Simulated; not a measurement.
One change: `COC[SiH2]P` becomes `COCC=N`.

PBE0-D4/def2-TZVP geometries, multiplicity 1. Each molecule was computed in one conformer, which needn't be the lowest.

| property | `COC[SiH2]P` |
| --- | --- |
| HOMO–LUMO gap (ωB97M-V/def2-TZVPP) / eV | 11.74 |
| LUMO energy (ωB97M-V/def2-TZVPP) / eV | 2.13 |
| HOMO energy (B3LYP/def2-TZVPP) / eV | -7.28 |
| size of the dipole moment (ωB97M-V/def2-TZVPP) / D | 1.23 |
| HOMO–LUMO gap (PBE0/def2-TZVPP) / eV | 7.89 |
| HOMO energy (ωB97M-V/def2-TZVPP) / eV | -9.61 |

**Question.** What does the change do to each property? (Best estimate.)

**Answer.** The program gave:
```
                                          property  `COCC=N`  shift
           HOMO–LUMO gap (ωB97M-V/def2-TZVPP) / eV     11.64  -0.10
             LUMO energy (ωB97M-V/def2-TZVPP) / eV      1.86  -0.27
               HOMO energy (B3LYP/def2-TZVPP) / eV     -7.18   0.10
size of the dipole moment (ωB97M-V/def2-TZVPP) / D      1.83   0.60
              HOMO–LUMO gap (PBE0/def2-TZVPP) / eV      6.98  -0.91
             HOMO energy (ωB97M-V/def2-TZVPP) / eV     -9.78  -0.17
```

With PBE0 the HOMO rises by 0.11 eV and the LUMO falls by 0.80 eV, so the gap narrows by about 0.91 eV. PBE moves the HOMO by 0.20 eV and ωB97M-V by -0.17 eV. Dipoles are sizes alone; their direction can turn.

B3LYP here is the variant with VWN-RPA as its local correlation; programs differ in this.

Positive LUMOs are unbound, so they and the gaps depend on the basis.

Wall times of runs on species here (12 to 14 atoms): PBE0-D4/def2-TZVPP single point (2 runs), 2.4 to 3 s each; wB97M-V/def2-TZVPP single point (2 runs), 9 to 10 s each; PBE0-D4/def2-TZVP relaxation (2 runs), 21 to 32 s each. They ran on 4 threads of Arm Neoverse V1 or Intel Xeon Platinum 8488C. The hosts were shared, so the times are rough. The program was a development build.
